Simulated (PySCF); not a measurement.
## Th(NH2)4 at several levels of theory

Computed with PySCF 2.14.0 (density fitting, no spin-orbit coupling) at the geometry relaxed with PBE0:

```xyz
13
Th(NH2)4 (singlet)
Th    0.0001    0.0000    0.0000
N     1.2932    1.3424    1.2970
H     2.1242    1.0608    1.8170
H     1.2057    2.3517    1.4176
N    -1.2929   -1.2971    1.3424
H    -1.2058   -1.4174    2.3516
H    -2.1244   -1.8167    1.0608
N     1.2932   -1.3424   -1.2970
H     1.2057   -2.3517   -1.4176
H     2.1242   -1.0608   -1.8170
N    -1.2929    1.2971   -1.3424
H    -2.1244    1.8167   -1.0608
H    -1.2058    1.4174   -2.3516
```

```
level                                                     basis    state  HOMO (eV)  gap (eV)  charge on Th1 (e)  population of f-type functions on Th1 (core shells left out)  dipole about the centre of mass (D)  largest force component (eV/Å)
 PBE0  Th Stuttgart RSC 1997 with ECP60, N def2-SVP, H def2-SVP  singlet      -6.41      5.69               0.99                                                          0.79                                 0.00                            0.02
 BLYP                                                  the same  singlet      -4.94      3.47               0.66                                                          0.90                                 0.00                            0.44
  PBE                                                  the same  singlet      -5.07      3.58               0.72                                                          0.89                                 0.00                            0.39
B3LYP                                                  the same  singlet      -6.17      5.17               0.88                                                          0.82                                 0.00                            0.12
TPSSh                                                  the same  singlet      -5.65      4.68               0.93                                                          0.82                                 0.00                            0.17
```

Charges are Mulliken's, which hang on the basis. The relaxation used the grid (50, 194), these runs (75, 302) or, all-electron (x2c bases, spin-free X2C Hamiltonian), (99, 590).

Q: What does PBE0 with Th Stuttgart RSC 1997 with ECP60, N def2-TZVP, H def2-TZVP give here?

A: state singlet, HOMO (eV) -6.48, gap (eV) 5.70, charge on Th1 (e) 1.86, population of f-type functions on Th1 (core shells left out) 0.55, dipole about the centre of mass (D) 0.00, largest force component (eV/Å) 0.29. Time: 26 s on 4 threads of Arm Neoverse V2, with other jobs on the host, from free ions and atoms.

In the first row's basis the gap widens with exact exchange: 3.5 to 3.6 eV for BLYP, PBE (none); 4.7 to 5.7 eV for TPSSh, B3LYP, PBE0 (a fixed share).
